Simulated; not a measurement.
All-electron atom: Es33+ in [Kr] 4d10 4f14 5s2 5p4 (the NIST ground configuration).

Method: scalar-relativistic Kohn-Sham, BLYP, spin-polarised, spherical densities, finite nucleus; open shells are filled with parallel spins first (spin-orbit coupling, left out, can overturn this in heavy ions); Fermi nuclear charge, rms radius 5.85 fm (estimated from 0.836 A^(1/3) + 0.57 fm); computed with a radial shooting solver on a logarithmic mesh with Libxc functionals.

Energy parts (eV):
part                       energy
total                  -906230.27
kinetic                1104033.06
electron-nucleus      -2259381.67
Hartree                 262732.06
exchange-correlation    -13613.71

Orbitals (lengths in bohr, moments of r in powers of bohr; r(90%) holds 90 % of the orbital's charge):
[
 {"orbital": "1s up", "occ.": "1", "eigenvalue (eV)": "-140027.8", "<r^4>": "1.312e-07", "r(90%)": "0.0228", "<r^2>": "0.0002114"},
 {"orbital": "1s down", "occ.": "1", "eigenvalue (eV)": "-140027.0", "<r^4>": "1.312e-07", "r(90%)": "0.0228", "<r^2>": "0.0002114"},
 {"orbital": "2s up", "occ.": "1", "eigenvalue (eV)": "-27774.42", "<r^4>": "0.00001727", "r(90%)": "0.0802", "<r^2>": "0.003124"},
 {"orbital": "2s down", "occ.": "1", "eigenvalue (eV)": "-27773.98", "<r^4>": "0.00001727", "r(90%)": "0.0802", "<r^2>": "0.003124"},
 {"orbital": "2p up", "occ.": "3", "eigenvalue (eV)": "-22630.12", "<r^4>": "0.00001704", "r(90%)": "0.0799", "<r^2>": "0.002915"},
 {"orbital": "2p down", "occ.": "3", "eigenvalue (eV)": "-22629.48", "<r^4>": "0.00001704", "r(90%)": "0.0799", "<r^2>": "0.002915"},
 {"orbital": "3s up", "occ.": "1", "eigenvalue (eV)": "-7912.582", "<r^4>": "0.0006042", "r(90%)": "0.194", "<r^2>": "0.02000"},
 {"orbital": "3s down", "occ.": "1", "eigenvalue (eV)": "-7912.058", "<r^4>": "0.0006042", "r(90%)": "0.194", "<r^2>": "0.02000"},
 {"orbital": "3p up", "occ.": "3", "eigenvalue (eV)": "-6506.744", "<r^4>": "0.0007640", "r(90%)": "0.206", "<r^2>": "0.02211"},
 {"orbital": "3p down", "occ.": "3", "eigenvalue (eV)": "-6506.179", "<r^4>": "0.0007639", "r(90%)": "0.206", "<r^2>": "0.02211"},
 {"orbital": "3d up", "occ.": "5", "eigenvalue (eV)": "-5424.543", "<r^4>": "0.0005943", "r(90%)": "0.195", "<r^2>": "0.01851"},
 {"orbital": "3d down", "occ.": "5", "eigenvalue (eV)": "-5423.994", "<r^4>": "0.0005943", "r(90%)": "0.195", "<r^2>": "0.01851"},
 {"orbital": "4s up", "occ.": "1", "eigenvalue (eV)": "-2802.956", "<r^4>": "0.01144", "r(90%)": "0.403", "<r^2>": "0.08974"},
 {"orbital": "4s down", "occ.": "1", "eigenvalue (eV)": "-2802.059", "<r^4>": "0.01143", "r(90%)": "0.403", "<r^2>": "0.08971"},
 {"orbital": "4p up", "occ.": "3", "eigenvalue (eV)": "-2340.205", "<r^4>": "0.01625", "r(90%)": "0.440", "<r^2>": "0.1062"},
 {"orbital": "4p down", "occ.": "3", "eigenvalue (eV)": "-2339.247", "<r^4>": "0.01621", "r(90%)": "0.440", "<r^2>": "0.1061"},
 {"orbital": "4d up", "occ.": "5", "eigenvalue (eV)": "-1924.823", "<r^4>": "0.01934", "r(90%)": "0.462", "<r^2>": "0.1133"},
 {"orbital": "4d down", "occ.": "5", "eigenvalue (eV)": "-1923.750", "<r^4>": "0.01927", "r(90%)": "0.462", "<r^2>": "0.1132"},
 {"orbital": "4f up", "occ.": "7", "eigenvalue (eV)": "-1506.124", "<r^4>": "0.01826", "r(90%)": "0.459", "<r^2>": "0.1044"},
 {"orbital": "4f down", "occ.": "7", "eigenvalue (eV)": "-1505.035", "<r^4>": "0.01814", "r(90%)": "0.458", "<r^2>": "0.1041"},
 {"orbital": "5s up", "occ.": "1", "eigenvalue (eV)": "-1315.942", "<r^4>": "0.1438", "r(90%)": "0.754", "<r^2>": "0.3260"},
 {"orbital": "5s down", "occ.": "1", "eigenvalue (eV)": "-1311.004", "<r^4>": "0.1434", "r(90%)": "0.753", "<r^2>": "0.3253"},
 {"orbital": "5p up", "occ.": "3", "eigenvalue (eV)": "-1146.898", "<r^4>": "0.2063", "r(90%)": "0.825", "<r^2>": "0.3897"},
 {"orbital": "5p down", "occ.": "1", "eigenvalue (eV)": "-1141.516", "<r^4>": "0.2064", "r(90%)": "0.826", "<r^2>": "0.3895"}
]

The highest occupied level is 5p down at -1141.5 eV. The density falls to 0.001 e/bohr^3 at r = 1.33 bohr. For comparison, the ionisation energy in NIST's Atomic Spectra Database is 1140 eV (theoretical). In exact Kohn-Sham theory the highest level is minus the ionisation energy, but local and semilocal functionals leave it too shallow, through self-interaction and a potential that decays too fast; potentials with the right tail come closer. The electron density at the nucleus is 1.257e+07 e/bohr^3 (large components only). Summed over all electrons, <r^2> = 6.001 bohr^2, which gives a Langevin (diamagnetic) susceptibility term of -4.75 x 10^-6 cm^3/mol.

Run time: the calculation behind this took 0.34 s of wall time on one thread (processor not recorded).
